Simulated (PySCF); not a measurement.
C$_{3}$H$_{9}$BClN, singlet, geometry from GFN2-xTB. Base run: DF-PBE/STO-3G in PySCF.

Input for PySCF:
```python
from pyscf import gto, scf, dft

mol = gto.Mole()
mol.atom = '''
    B     0.31938379   -0.32996753    0.30430356
    Cl    1.46261664   -0.59841604   -0.99450760
    C     0.59055027   -1.04465961    1.69967122
    H    -0.22590844   -1.70957556    1.97701325
    H     0.70196233   -0.32263186    2.50707443
    H     1.49770548   -1.64300599    1.67731523
    N    -0.77215230    0.49178272    0.06486536
    C    -1.05251990    1.15903250   -1.19025956
    C    -1.78526904    0.79120034    1.05487565
    H    -2.02239977    0.83655263   -1.57918034
    H    -1.08207344    2.24211441   -1.04200372
    H    -0.28243994    0.92225086   -1.91872616
    H    -1.82772092    1.86909391    1.23536382
    H    -2.76678883    0.46541317    0.69890609
    H    -1.56524024    0.28678031    1.98956754
'''
mol.basis = 'sto-3g'
mol.verbose = 4
mol.max_memory = 1800
mol.build()

mf = dft.RKS(mol)
mf.xc = 'pbe'
mf = mf.density_fit(auxbasis='def2-universal-jkfit')
mf.kernel()
```

All variants below ran on the same shared machine, one core each. Differences are taken from the largest basis of the Pople family in the series, which isn't the basis-set limit (6-311+G(2d,p): -5.975 eV). The cheapest run took about 11 core-seconds (a rough figure).

```json
[
 {"setting": "STO-3G", "basis functions": "43", "cost, times the cheapest (rough)": "1", "difference in HOMO energy (eV)": "1.945"},
 {"setting": "6-31G", "basis functions": "76", "cost, times the cheapest (rough)": "2", "difference in HOMO energy (eV)": "0.218"},
 {"setting": "6-31G*", "basis functions": "106", "cost, times the cheapest (rough)": "2", "difference in HOMO energy (eV)": "0.236"},
 {"setting": "6-31G**", "basis functions": "133", "cost, times the cheapest (rough)": "2", "difference in HOMO energy (eV)": "0.240"},
 {"setting": "6-311G**", "basis functions": "170", "cost, times the cheapest (rough)": "3", "difference in HOMO energy (eV)": "0.013"},
 {"setting": "6-311+G(2d,p)", "basis functions": "224", "cost, times the cheapest (rough)": "3", "difference in HOMO energy (eV)": "reference"}
]
```

Times come from a shared machine, hold the start-up and are rough.
